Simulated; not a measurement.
Program: an electronic-structure code. Geometries: PBE0-D4/def2-TZVP. ΔE: electronic, gas phase. CCSD(T)/CBS adds triple-zeta CCSD(T) − MP2 to the extrapolated MP2 energy (def2 sets, frozen cores). Functionals use def2-TZVPP. Each species was taken in one conformer, which may not be the lowest.

Reaction (cleavage of the P–Si bond): `C[Si](F)(P)Cl` + `OCS` → `OCSP` + `C[SiH](F)Cl`

`C[Si](F)(P)Cl`:

```xyz
10

C     0.319    1.023    1.101
Si   -0.467    0.104   -0.295
F    -1.785   -0.615    0.252
P     0.916   -1.353   -1.281
Cl   -1.085    1.424   -1.740
H    -0.389    1.738    1.526
H     0.627    0.331    1.889
H     1.198    1.569    0.753
H     0.813   -2.268   -0.197
H    -0.147   -1.953   -2.007
```

`OCS`:

Cartesian coordinates in Å:
```
O -0.700 -0.295 0.984
C 0.344 -0.115 0.061
S 0.158 1.446 -0.803
H -0.589 -1.157 1.397
H 1.322 -0.041 0.552
H 0.384 -0.929 -0.670
H -0.920 1.092 -1.521
```

`OCSP`:

Z-matrix (Å, degrees):
```
C
S 1 1.829
O 1 1.387 2 115.4
H 1 1.091 2 104.6 3 -117.6
H 1 1.095 2 107.3 3 126.4
P 2 2.093 1 103.9 3 -69.3
H 3 0.962 1 108.6 2 67.3
H 6 1.425 2 100.3 1 51.7
H 6 1.424 2 99.3 1 -44.0
```

`C[SiH](F)Cl`:

```xyz
8

C    -0.551   -0.806    0.264
Si    0.493    0.599   -0.313
F    -0.261    1.376   -1.481
Cl    0.801    1.926    1.213
H    -0.734   -1.504   -0.557
H    -0.052   -1.345    1.073
H    -1.512   -0.443    0.634
H     1.817    0.197   -0.833
```

| level | ΔE (kJ/mol) | difference from CCSD(T)/CBS |
| --- | --- | --- |
| BLYP-D4 | -1.0 | -4.1 |
| r2SCAN0-D4 | 3.4 | 0.3 |
| CAM-B3LYP-D4 | 3.1 | 0.0 |
| ωB97M-V | 3.3 | 0.2 |
| revPBE | 2.6 | -0.5 |
| PBE0 | 4.2 | 1.1 |
| MP2/def2-SVP | 11.5 | 8.4 |
| CCSD(T)/def2-SVP | 12.1 | 9.0 |
| SCS-MP2/def2-TZVPP | 0.8 | -2.3 |
| CCSD/CBS(def2) | 4.0 | 0.9 |
| CCSD(T)/CBS | 3.1 | 0 |

Largest T1 diagnostic among the species: 0.013.

In def2-TZVPP, CCSD(T) changes the Hartree–Fock value by +6.9 kJ/mol (the triples alone add −0.9 kJ/mol) and MP2 changes it by +4.1 kJ/mol. Leaving LDA and LC-ωPBE aside and taking each functional with its dispersion term where it has one, the values, not all of them listed here, spread over 6.4 kJ/mol, from BLYP-D4 to B97M-V. At CCSD(T), def2-SVP lies +9.0 kJ/mol from the extrapolated value and def2-TZVPP +2.1 kJ/mol.

CCSD(T)/CBS has its own doubt, a few kJ/mol and more with outer-core shells, so smaller differences from it don't rank the levels.

Wall times of runs on species here (7 to 10 atoms): BLYP-D4/def2-TZVPP single point (4 runs), 0.95 to 4.4 s each; CCSD(T)/def2-SVP single point (4 runs), 0.7 to 5.5 s each; CAM-B3LYP-D4/def2-TZVPP single point (4 runs), 1.4 to 7.5 s each; B97M-V/def2-TZVPP single point (4 runs), 3.3 to 17 s each; PBE0-D4/def2-TZVP relaxation (4 runs), 11 to 86 s each; PBE0-D4/def2-TZVP vibrational analysis (4 runs), 35 s to 4.5 min each. They ran on 2 to 4 threads of various Arm Neoverse and Intel Xeon processors (where recorded). Some hosts were shared with other jobs. The program was a development build.
